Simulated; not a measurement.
## Nudged elastic band run: Cl₃FHHfO

Input:

```yaml
crystal:
  periodic: [false, false, false]
  atoms:
    - { symbol: Hf, position_ang: [-0.150531, 0.285228, 0.746602] }
    - { symbol: F, position_ang: [1.383884, 0.915977, 1.689165] }
    - { symbol: Cl, position_ang: [1.332905, -0.695812, -1.083113] }
    - { symbol: Cl, position_ang: [-1.241595, 2.053438, -0.351] }
    - { symbol: O, position_ang: [-0.695607, -1.598105, 0.069427] }
    - { symbol: H, position_ang: [-0.345225, -2.491577, 0.260908] }
    - { symbol: Cl, position_ang: [-1.49893, -0.256749, 2.64341] }
magnetization:
  spin_polarized: true
  initial_magnetization: 1
basis:
  gaussian: { orbitals: def2-SVP }
hamiltonian:
  xc: pbe
neb:
  order_check: false
  images: 7
  f_tol: 0.05
  max_iterations: 60
  final_atoms:
    - { symbol: Hf, position_ang: [0.10372903, -0.05282534, 0.60054535] }
    - { symbol: F, position_ang: [1.48664236, 0.07140407, 1.91760727] }
    - { symbol: Cl, position_ang: [1.37037034, 0.41168999, -1.36182584] }
    - { symbol: Cl, position_ang: [-1.57190158, 1.66795674, -0.24008093] }
    - { symbol: O, position_ang: [-0.44509541, -1.86403412, 0.41735385] }
    - { symbol: H, position_ang: [-0.52751009, -2.82330754, 0.3287023] }
    - { symbol: Cl, position_ang: [-1.63133366, 0.80151619, 2.31309701] }
  initial_path:
    images:
      - { positions_ang: [[-0.150531, 0.285228, 0.746602], [1.383884, 0.915977, 1.689165], [1.332905, -0.695812, -1.083113], [-1.241595, 2.053438, -0.351], [-0.695607, -1.598105, 0.069427], [-0.345225, -2.491577, 0.260908], [-1.49893, -0.256749, 2.64341]] }
      - { positions_ang: [[-0.11989634, 0.2045632, 0.55420185], [1.03113639, 0.72969928, 1.81618668], [1.58341475, -0.48874216, -1.03302624], [-1.28732851, 1.98912372, -0.52258764], [-0.72684645, -1.66760734, -0.08355711], [-0.56478351, -2.44682458, 0.26427847], [-1.13079534, -0.10781213, 2.979903]] }
      - { positions_ang: [[-0.08926167, 0.1238984, 0.3618017], [0.67838878, 0.54342156, 1.94320835], [1.8339245, -0.28167232, -0.98293948], [-1.33306201, 1.92480944, -0.69417529], [-0.7580859, -1.73710967, -0.23654121], [-0.78434202, -2.40207215, 0.26764893], [-0.76266067, 0.04112474, 3.316396]] }
      - { positions_ang: [[-0.05862701, 0.0432336, 0.16940155], [0.32564118, 0.35714384, 2.07023003], [2.08443425, -0.07460249, -0.93285273], [-1.37879552, 1.86049516, -0.86576293], [-0.78932536, -1.80661201, -0.38952532], [-1.00390054, -2.35731973, 0.2710194], [-0.39452601, 0.19006162, 3.652889]] }
      - { positions_ang: [[-0.02799234, -0.0374312, -0.0229986], [-0.02710643, 0.17086612, 2.19725171], [2.334944, 0.13246735, -0.88276597], [-1.42452903, 1.79618089, -1.03735058], [-0.82056481, -1.87611434, -0.54250943], [-1.22345905, -2.3125673, 0.27438986], [-0.02639135, 0.33899849, 3.989382]] }
      - { positions_ang: [[0.004938, -0.04127974, 0.13288739], [0.35133077, 0.14600061, 2.1273406], [2.09380059, 0.20227301, -1.00253094], [-1.46137216, 1.76412485, -0.83803317], [-0.72669746, -1.87309429, -0.30254361], [-1.04947181, -2.44025236, 0.28796797], [-0.42762693, 0.45462791, 3.57031076]] }
      - { positions_ang: [[0.03786834, -0.04512827, 0.28877337], [0.72976797, 0.12113509, 2.05742949], [1.85265717, 0.27207867, -1.12229591], [-1.4982153, 1.73206881, -0.63871576], [-0.63283011, -1.87007423, -0.06257779], [-0.87548457, -2.56793742, 0.30154608], [-0.8288625, 0.57025734, 3.15123951]] }
      - { positions_ang: [[0.07079868, -0.0489768, 0.44465936], [1.10820516, 0.09626958, 1.98751838], [1.61151376, 0.34188433, -1.24206087], [-1.53505844, 1.70001278, -0.43939835], [-0.53896276, -1.86705417, 0.17738803], [-0.70149733, -2.69562248, 0.31512419], [-1.23009808, 0.68588676, 2.73216826]] }
      - { positions_ang: [[0.10372903, -0.05282534, 0.60054535], [1.48664236, 0.07140407, 1.91760727], [1.37037034, 0.41168999, -1.36182584], [-1.57190158, 1.66795674, -0.24008093], [-0.44509541, -1.86403412, 0.41735385], [-0.52751009, -2.82330754, 0.3287023], [-1.63133366, 0.80151619, 2.31309701]] }
```

Run as:

```bash
$ dft run input.yaml --threads 4 --pin off --max-ram 5120MiB --backend cpu --events-out ev --progress --plain --runs-dir out
```

Output, in part (warnings, iteration lines):

```
NEB end point (image 0): max|allowed force component| = 2.515e-2 eV/Å (the criterion of neb.relax_end_points is 1.000e-2)
NEB end point (image 8): max|allowed force component| = 1.378e-2 eV/Å (the criterion of neb.relax_end_points is 1.000e-2)
NEB iter   1: max|band force component| = 1.208e1 eV/Å  barrier→ = 4.2799 eV  barrier← = 4.4658 eV  Δτ_max = 0.2000 Å  (995 SCF iters)
NEB iter   2: max|band force component| = 6.410e0 eV/Å  barrier→ = 2.4474 eV  barrier← = 2.6332 eV  Δτ_max = 0.2000 Å  (394 SCF iters)
NEB iter   3: max|band force component| = 5.301e0 eV/Å  barrier→ = 1.5312 eV  barrier← = 1.7170 eV  Δτ_max = 0.1944 Å  (317 SCF iters)
NEB iter   4: max|band force component| = 1.362e0 eV/Å  barrier→ = 1.0465 eV  barrier← = 1.2324 eV  Δτ_max = 0.1993 Å  (323 SCF iters)
NEB iter   5: max|band force component| = 7.811e-1 eV/Å  barrier→ = 0.9732 eV  barrier← = 1.1590 eV  Δτ_max = 0.1989 Å  (328 SCF iters)
NEB iter   6: max|band force component| = 6.502e-1 eV/Å  barrier→ = 0.9866 eV  barrier← = 1.1725 eV  Δτ_max = 0.2000 Å  (335 SCF iters)
NEB iter   7: max|band force component| = 3.305e-1 eV/Å  barrier→ = 0.8887 eV  barrier← = 1.0745 eV  CI = image 4  Δτ_max = 0.2000 Å  (363 SCF iters)
NEB iter   8: max|band force component| = 3.647e-1 eV/Å  barrier→ = 0.8755 eV  barrier← = 1.0614 eV  CI = image 4  Δτ_max = 0.1005 Å  (381 SCF iters)
NEB iter   9: max|band force component| = 4.617e-1 eV/Å  barrier→ = 0.8554 eV  barrier← = 1.0413 eV  CI = image 4  Δτ_max = 0.1007 Å  (354 SCF iters)
NEB iter  10: max|band force component| = 4.009e-1 eV/Å  barrier→ = 0.8406 eV  barrier← = 1.0265 eV  CI = image 4  Δτ_max = 0.2000 Å  (346 SCF iters)
NEB iter  11: max|band force component| = 3.167e-1 eV/Å  barrier→ = 0.8211 eV  barrier← = 1.0070 eV  CI = image 4  Δτ_max = 0.1007 Å  (342 SCF iters)
NEB iter  12: max|band force component| = 2.951e-1 eV/Å  barrier→ = 0.8169 eV  barrier← = 1.0028 eV  CI = image 4  Δτ_max = 0.1008 Å  (340 SCF iters)
NEB iter  13: max|band force component| = 3.110e-1 eV/Å  barrier→ = 0.8097 eV  barrier← = 0.9956 eV  CI = image 4  Δτ_max = 0.0501 Å  (361 SCF iters)
NEB iter  14: max|band force component| = 2.866e-1 eV/Å  barrier→ = 0.8005 eV  barrier← = 0.9864 eV  CI = image 4  Δτ_max = 0.0502 Å  (353 SCF iters)
NEB iter  15: max|band force component| = 2.345e-1 eV/Å  barrier→ = 0.7905 eV  barrier← = 0.9764 eV  CI = image 4  Δτ_max = 0.0501 Å  (364 SCF iters)
NEB iter  16: max|band force component| = 2.509e-1 eV/Å  barrier→ = 0.7798 eV  barrier← = 0.9657 eV  CI = image 4  Δτ_max = 0.0501 Å  (353 SCF iters)
NEB iter  17: max|band force component| = 3.288e-1 eV/Å  barrier→ = 0.7676 eV  barrier← = 0.9535 eV  CI = image 4  Δτ_max = 0.0502 Å  (352 SCF iters)
NEB iter  18: max|band force component| = 3.541e-1 eV/Å  barrier→ = 0.7720 eV  barrier← = 0.9579 eV  CI = image 4  Δτ_max = 0.1007 Å  (341 SCF iters)
NEB iter  19: max|band force component| = 4.192e-1 eV/Å  barrier→ = 0.7594 eV  barrier← = 0.9452 eV  CI = image 4  Δτ_max = 0.1009 Å  (347 SCF iters)
NEB iter  20: max|band force component| = 4.610e-1 eV/Å  barrier→ = 0.7398 eV  barrier← = 0.9257 eV  CI = image 4  Δτ_max = 0.2000 Å  (347 SCF iters)
NEB iter  21: max|band force component| = 1.036e0 eV/Å  barrier→ = 0.6968 eV  barrier← = 0.8827 eV  CI = image 4  Δτ_max = 0.1013 Å  (329 SCF iters)
NEB iter  22: max|band force component| = 2.622e-1 eV/Å  barrier→ = 0.6818 eV  barrier← = 0.8677 eV  CI = image 4  Δτ_max = 0.2000 Å  (309 SCF iters)
NEB iter  23: max|band force component| = 5.195e-1 eV/Å  barrier→ = 0.6412 eV  barrier← = 0.8271 eV  CI = image 4  Δτ_max = 0.0999 Å  (313 SCF iters)
NEB iter  24: max|band force component| = 4.535e-1 eV/Å  barrier→ = 0.6634 eV  barrier← = 0.8493 eV  CI = image 4  Δτ_max = 0.0997 Å  (300 SCF iters)
NEB iter  25: max|band force component| = 7.916e-1 eV/Å  barrier→ = 0.6861 eV  barrier← = 0.8720 eV  CI = image 4  Δτ_max = 0.0502 Å  (298 SCF iters)
NEB iter  26: max|band force component| = 5.618e-1 eV/Å  barrier→ = 0.7016 eV  barrier← = 0.8875 eV  CI = image 4  Δτ_max = 0.0996 Å  (291 SCF iters)
NEB iter  27: max|band force component| = 6.495e-1 eV/Å  barrier→ = 0.7023 eV  barrier← = 0.8881 eV  CI = image 4  Δτ_max = 0.0499 Å  (297 SCF iters)
NEB iter  28: max|band force component| = 4.588e-1 eV/Å  barrier→ = 0.7111 eV  barrier← = 0.8969 eV  CI = image 4  Δτ_max = 0.1002 Å  (284 SCF iters)
NEB iter  29: max|band force component| = 3.191e-1 eV/Å  barrier→ = 0.7268 eV  barrier← = 0.9126 eV  CI = image 4  Δτ_max = 0.1000 Å  (285 SCF iters)
NEB iter  30: max|band force component| = 2.249e-1 eV/Å  barrier→ = 0.7389 eV  barrier← = 0.9247 eV  CI = image 4  Δτ_max = 0.1993 Å  (283 SCF iters)
NEB iter  31: max|band force component| = 5.072e-1 eV/Å  barrier→ = 0.7174 eV  barrier← = 0.9032 eV  CI = image 4  Δτ_max = 0.1000 Å  (275 SCF iters)
NEB iter  32: max|band force component| = 2.263e-1 eV/Å  barrier→ = 0.7306 eV  barrier← = 0.9165 eV  CI = image 4  Δτ_max = 0.1985 Å  (284 SCF iters)
NEB iter  33: max|band force component| = 2.819e-1 eV/Å  barrier→ = 0.7192 eV  barrier← = 0.9050 eV  CI = image 4  Δτ_max = 0.1994 Å  (279 SCF iters)
NEB iter  34: max|band force component| = 3.700e-1 eV/Å  barrier→ = 0.6905 eV  barrier← = 0.8763 eV  CI = image 4  Δτ_max = 0.0998 Å  (281 SCF iters)
NEB iter  35: max|band force component| = 3.002e-1 eV/Å  barrier→ = 0.6748 eV  barrier← = 0.8606 eV  CI = image 4  Δτ_max = 0.2000 Å  (267 SCF iters)
NEB iter  36: max|band force component| = 4.715e-1 eV/Å  barrier→ = 0.6094 eV  barrier← = 0.7953 eV  CI = image 4  Δτ_max = 0.2000 Å  (278 SCF iters)
NEB iter  37: max|band force component| = 6.097e-1 eV/Å  barrier→ = 0.5385 eV  barrier← = 0.7244 eV  CI = image 4  Δτ_max = 0.2000 Å  (287 SCF iters)
NEB iter  38: max|band force component| = 6.074e-1 eV/Å  barrier→ = 0.4604 eV  barrier← = 0.6463 eV  CI = image 4  Δτ_max = 0.1557 Å  (286 SCF iters)
NEB iter  39: max|band force component| = 8.185e-1 eV/Å  barrier→ = 0.4374 eV  barrier← = 0.6233 eV  CI = image 4  Δτ_max = 0.0778 Å  (282 SCF iters)
NEB iter  40: max|band force component| = 5.573e-1 eV/Å  barrier→ = 0.4303 eV  barrier← = 0.6162 eV  CI = image 4  Δτ_max = 0.1553 Å  (278 SCF iters)
NEB iter  41: max|band force component| = 3.573e-1 eV/Å  barrier→ = 0.4426 eV  barrier← = 0.6284 eV  CI = image 4  Δτ_max = 0.2000 Å  (277 SCF iters)
NEB iter  42: max|band force component| = 3.735e-1 eV/Å  barrier→ = 0.4711 eV  barrier← = 0.6570 eV  CI = image 4  Δτ_max = 0.1013 Å  (284 SCF iters)
NEB iter  43: max|band force component| = 2.320e-1 eV/Å  barrier→ = 0.4872 eV  barrier← = 0.6731 eV  CI = image 4  Δτ_max = 0.1932 Å  (281 SCF iters)
NEB iter  44: max|band force component| = 6.356e-1 eV/Å  barrier→ = 0.5043 eV  barrier← = 0.6902 eV  CI = image 4  Δτ_max = 0.1005 Å  (283 SCF iters)
NEB iter  45: max|band force component| = 9.230e-1 eV/Å  barrier→ = 0.4528 eV  barrier← = 0.6386 eV  CI = image 4  Δτ_max = 0.0505 Å  (276 SCF iters)
NEB iter  46: max|band force component| = 1.041e0 eV/Å  barrier→ = 0.4262 eV  barrier← = 0.6121 eV  CI = image 4  Δτ_max = 0.1000 Å  (273 SCF iters)
NEB iter  47: max|band force component| = 1.297e0 eV/Å  barrier→ = 0.3374 eV  barrier← = 0.5233 eV  CI = image 4  Δτ_max = 0.2000 Å  (281 SCF iters)
NEB iter  48: max|band force component| = 1.217e0 eV/Å  barrier→ = 0.1765 eV  barrier← = 0.3623 eV  CI = image 4  Δτ_max = 0.2000 Å  (280 SCF iters)
NEB iter  49: max|band force component| = 5.701e-1 eV/Å  barrier→ = 0.0890 eV  barrier← = 0.2749 eV  CI = image 4  Δτ_max = 0.1494 Å  (282 SCF iters)
NEB iter  50: max|band force component| = 4.687e-1 eV/Å  barrier→ = 0.0797 eV  barrier← = 0.2655 eV  CI = image 4  Δτ_max = 0.1910 Å  (276 SCF iters)
NEB iter  51: max|band force component| = 6.304e-1 eV/Å  barrier→ = 0.1551 eV  barrier← = 0.3409 eV  CI = image 4  Δτ_max = 0.1029 Å  (265 SCF iters)
NEB iter  52: max|band force component| = 5.244e-1 eV/Å  barrier→ = 0.1098 eV  barrier← = 0.2956 eV  CI = image 4  Δτ_max = 0.1985 Å  (267 SCF iters)
NEB iter  53: max|band force component| = 4.059e-1 eV/Å  barrier→ = 0.1046 eV  barrier← = 0.2905 eV  CI = image 4  Δτ_max = 0.1941 Å  (281 SCF iters)
NEB iter  54: max|band force component| = 4.708e-1 eV/Å  barrier→ = 0.1048 eV  barrier← = 0.2907 eV  CI = image 4  Δτ_max = 0.1398 Å  (273 SCF iters)
NEB iter  55: max|band force component| = 4.801e-1 eV/Å  barrier→ = 0.1051 eV  barrier← = 0.2910 eV  CI = image 4  Δτ_max = 0.2000 Å  (264 SCF iters)
NEB iter  56: max|band force component| = 4.920e-1 eV/Å  barrier→ = 0.1193 eV  barrier← = 0.3052 eV  CI = image 4  Δτ_max = 0.2000 Å  (279 SCF iters)
NEB iter  57: max|band force component| = 5.930e-1 eV/Å  barrier→ = 0.1421 eV  barrier← = 0.3279 eV  CI = image 4  Δτ_max = 0.1994 Å  (277 SCF iters)
NEB iter  58: max|band force component| = 4.741e-1 eV/Å  barrier→ = 0.1082 eV  barrier← = 0.2941 eV  CI = image 4  Δτ_max = 0.2000 Å  (268 SCF iters)
NEB iter  59: max|band force component| = 7.304e-1 eV/Å  barrier→ = 0.1229 eV  barrier← = 0.3088 eV  CI = image 4  Δτ_max = 0.2000 Å  (275 SCF iters)
NEB iter  60: max|band force component| = 1.013e0 eV/Å  barrier→ = 0.1912 eV  barrier← = 0.3771 eV  CI = image 3  Δτ_max = 0.1971 Å  (285 SCF iters)
Error: NEB band did not converge after 60 iterations: max|band force component| = 1.01e0 eV/Å (threshold 5.0e-2); raise `neb.max_iterations` in a new run, which can start from the last band evaluated (`neb.initial_path`, with `crystal.atoms` and `neb.final_atoms` set to its first and last images), …
```

It did not converge within its limit. The band didn't meet its force threshold, so its energies are provisional: the largest band force was still 1.01 eV/Å, and over the last iterations the top moved between 0.11 and 0.19 eV.

Final band:

```tsv
image	path coordinate (Å)	energy (kcal/mol)
0	0.00	0.0
1	1.03	0.4
2	2.05	1.7
3	3.08	4.4
4	4.28	3.0
5	5.42	0.3
6	6.56	0.5
7	7.70	-1.4
8	8.85	-4.3
```

The run took 28 min on 4 threads of Arm Neoverse V1, with other jobs on the host, peak memory 0.3 GiB.
